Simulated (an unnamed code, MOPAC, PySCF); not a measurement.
adamantane-like cage (HSi)3(cyclopentylSi)O6, neutral singlet in the gas phase. 

Cartesian coordinates (Å):
```xyz
27

Si    -0.6969    -0.1764    -0.2207
Si    -0.6129    -2.2279    -2.2305
Si    -2.6577    -0.2341    -2.3172
Si    -2.6984    -2.2345    -0.2774
O      0.2148    -1.1992    -1.2045
O     -1.6948     0.6640    -1.2853
O     -1.7334    -1.2040     0.6196
O     -3.5559    -1.2480    -1.3283
O     -1.6460    -3.1095    -1.2466
O     -1.6079    -1.2410    -3.1517
H      0.2672    -3.0723    -3.0415
H     -3.4873     0.5892    -3.1999
H     -3.5616    -3.0845     0.5458
C      0.3573     0.8845     0.8480
C      1.3863     1.7320     0.0689
C      2.4093     2.1688     1.1420
C      2.3093     1.1178     2.2833
C      1.2517     0.0906     1.8242
H     -0.3076     1.5541     1.4244
H      1.8771     1.0991    -0.6891
H      0.9272     2.5779    -0.4638
H      2.1547     3.1704     1.5220
H      3.4250     2.2392     0.7245
H      1.9820     1.6005     3.2175
H      3.2752     0.6365     2.4987
H      0.6866    -0.3545     2.6564
H      1.7368    -0.7382     1.2812
```
Charge 0, multiplicity 1.

All levels are single points at this geometry (B3LYP-D3(BJ)/def2-SVP); Pople sets use spherical d functions. Orbital energies aren't observables, and empty levels follow the basis.

HF/STO-3G in PySCF gives gap (eV) = 18.83.

### Question
Estimate the gap (eV) from each of these levels: B3LYP-D3(BJ)/def2-SVP in the unnamed code; CAM-B3LYP-D3(BJ)/def2-SVP in the unnamed code; PBE-D3(BJ)/def2-SVP in the unnamed code; AM1 in MOPAC; PM3 in MOPAC; PM6 in MOPAC; PM7 in MOPAC.

### Answer

| level | gap (eV) |
|---|---|
| B3LYP-D3(BJ)/def2-SVP in the unnamed code | 9.45 |
| CAM-B3LYP-D3(BJ)/def2-SVP in the unnamed code | 12.34 |
| PBE-D3(BJ)/def2-SVP in the unnamed code | 7.44 |
| AM1 in MOPAC | 11.36 |
| PM3 in MOPAC | 10.22 |
| PM6 in MOPAC | 10.04 |
| PM7 in MOPAC | 10.02 |
